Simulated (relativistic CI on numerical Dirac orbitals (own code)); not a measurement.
## Line list: Electric-dipole lines, Pa¹³⁺

Computed by Dirac-Coulomb-Breit CI, KLI orbitals optimised for each configuration, QED by a radiative potential, unscaled Slater integrals (own radial code, finite nucleus).

CI space (outside the closed core [Kr] 4d10 4f14): 5s2.5p6.5d10, 5s2.5p6.5d9.5f, 5s2.5p6.5d9.6s, 5s2.5p6.5d9.6p, 5s2.5p6.5d9.5g, 5s2.5p5.5d10.5f, 5s2.5p6.5d9.6d, 5s2.5p6.5d9.7s, 5s2.5p5.5d10.5g, 5s2.5p6.5d9.7p, 5s2.5p5.5d10.6s, 5s2.5p6.5d9.6f, 5s.5p6.5d10.5f, 5s2.5p6.5d9.7d, 5s2.5p6.5d9.8s, 5s2.5p5.5d10.6p, 5s2.5p6.5d9.6g, 5s2.5p6.5d9.8p, 5s.5p6.5d10.5g. Double excitations out of closed p, d and f shells are left out; levels of such configurations are missing from the list, as are those of other unlisted configurations, and high levels can miss mixing partners.

```csv
λ vac (Å),Lower,Upper,A (s⁻¹),gf,Branching (%)
81.427,5s2.5p6.5d9.6p 3F°_2 [10],5s2.5p5.5d10.6p 3D_1 [184],1.10e+12,3.28e+00,79.2
81.584,5s2.5p6.5d9.6s 3D_2 [5],5s2.5p5.5d10.6s 3P°_1 [183],1.06e+12,3.17e+00,74.9
95.394,5s2.5p6.5d10 1S_0 [1],5s2.5p6.5d9.5f 1P°_1 [37],3.66e+12,1.50e+01,100.0
113.40,5s2.5p6.5d9.6p 3P°_2 [6],5s2.5p5.5d10.6p 3P_1 [125],5.11e+11,2.96e+00,89.6
114.17,5s2.5p6.5d9.6p 3F°_3 [7],5s2.5p5.5d10.6p 3D_2 [124],5.15e+11,5.03e+00,85.2
114.22,5s2.5p6.5d9.6p 3F°_4 [22],5s2.5p5.5d10.6p 3D_3 [152],4.37e+11,5.98e+00,67.9
114.87,5s2.5p6.5d9.5f 3H°_5 [13],5s2.5p5.5d10.5f 3G_4 [139],3.35e+11,5.96e+00,71.9
114.91,5s2.5p6.5d9.6s 3D_3 [2],5s2.5p5.5d10.6s 3P°_2 [62],2.68e+11,2.66e+00,79.8
115.11,5s2.5p6.5d9.5f 3H°_6 [14],5s2.5p5.5d10.5f 3G_5 [138],3.18e+11,6.95e+00,70.9
157.55,5s2.5p6.5d9.5f 3H°_4 [26],5s2.5p6.5d9.5g 3I_5 [103],2.52e+11,1.03e+01,96.1
158.21,5s2.5p6.5d9.5f 3H°_5 [13],5s2.5p6.5d9.5g 3I_6 [77],2.46e+11,1.20e+01,96.0
159.16,5s2.5p6.5d9.5f 3G°_4 [17],5s2.5p6.5d9.5g 1H_5 [90],1.20e+11,4.99e+00,46.4
159.31,5s2.5p6.5d9.5f 3H°_6 [14],5s2.5p6.5d9.5g 3I_7 [73],2.56e+11,1.46e+01,100.0
159.84,5s2.5p6.5d9.5f 3F°_3 [15],5s2.5p6.5d9.5g 3F_4 [84],1.42e+11,4.90e+00,61.1
160.82,5s2.5p6.5d9.5f 1H°_5 [29],5s2.5p6.5d9.5g 3I_6 [104],2.52e+11,1.27e+01,99.1
162.19,5s2.5p6.5d9.5f 3G°_4 [31],5s2.5p6.5d9.5g 3H_5 [110],2.23e+11,9.69e+00,90.4
162.38,5s2.5p6.5d9.5f 3G°_5 [19],5s2.5p6.5d9.5g 3H_6 [89],2.22e+11,1.14e+01,87.3
163.28,5s2.5p6.5d9.5f 1F°_3 [20],5s2.5p6.5d9.5g 1G_4 [91],1.70e+11,6.11e+00,71.1
258.57,5s2.5p6.5d9.6p 3P°_2 [6],5s2.5p6.5d9.6d 3D_2 [40],5.25e+10,2.63e+00,57.0
260.92,5s2.5p6.5d9.6p 3F°_2 [10],5s2.5p6.5d9.6d 3G_3 [49],6.90e+10,4.93e+00,71.8
263.77,5s2.5p6.5d9.6p 3F°_3 [7],5s2.5p6.5d9.6d 3G_4 [39],7.22e+10,6.78e+00,76.1
310.03,5s2.5p6.5d9.6d 3G_4 [39],5s2.5p6.5d9.6f 3H°_5 [71],7.32e+10,1.16e+01,95.4
323.00,5s2.5p6.5d9.6s 3D_3 [2],5s2.5p6.5d9.6p 3D°_3 [25],2.02e+10,2.21e+00,60.7
324.45,5s2.5p6.5d9.6d 3G_5 [43],5s2.5p6.5d9.6f 3H°_6 [74],7.10e+10,1.46e+01,100.0
324.89,5s2.5p6.5d9.6d 3G_4 [52],5s2.5p6.5d9.6f 3H°_5 [102],7.07e+10,1.23e+01,99.9
327.22,5s2.5p6.5d9.6d 3F_4 [46],5s2.5p6.5d9.6f 3G°_5 [86],5.86e+10,1.03e+01,83.2
335.57,5s2.5p6.5d9.6s 3D_3 [2],5s2.5p6.5d9.6p 3F°_4 [22],2.89e+10,4.39e+00,100.0
337.94,5s2.5p6.5d9.6s 3D_2 [5],5s2.5p6.5d9.6p 3F°_3 [35],2.88e+10,3.45e+00,98.1
338.96,5s2.5p6.5d9.6s 1D_2 [3],5s2.5p6.5d9.6p 1D°_2 [23],2.51e+10,2.16e+00,84.8
352.30,5s2.5p6.5d9.6p 3F°_4 [22],5s2.5p6.5d9.6d 3G_5 [43],3.94e+10,8.07e+00,61.7
```

Terms are leading LS components. Brackets give the number of a level in order of energy, since labels repeat. The list gives strong lines, with weight on those to low levels, without lines whose two gauges differ by over a factor of 2.5, among the lowest 199 of 211 levels, so that lines to higher ones, which can be the strongest, are missing. Levels whose partners in the same complex of configurations lie outside the list can be far off, and so can their lines. Rates are taken at the computed energies, electric ones in the length gauge.

At this charge transitions that keep the count of f electrons are usually good to a few per cent. Levels and lines within the n = 5 or 6 shells can be off by up to 10 % or somewhat more, and those that change n by about 2 %, since core polarisation is missing. Levels that differ in their count of f electrons can be misplaced by several ten thousand cm⁻¹, since the correlation energy of f electrons is missing or only estimated; rates across such gaps can be off by orders of magnitude.

LS names give the leading component of a level, which can be under half, so a name can repeat, a term be missing and a line seem to break the LS rules.

The calculation behind this took 2.1 s of wall time on one thread of Intel Xeon 6975P-C (Granite Rapids). The host was shared with other jobs, which can slow a run.
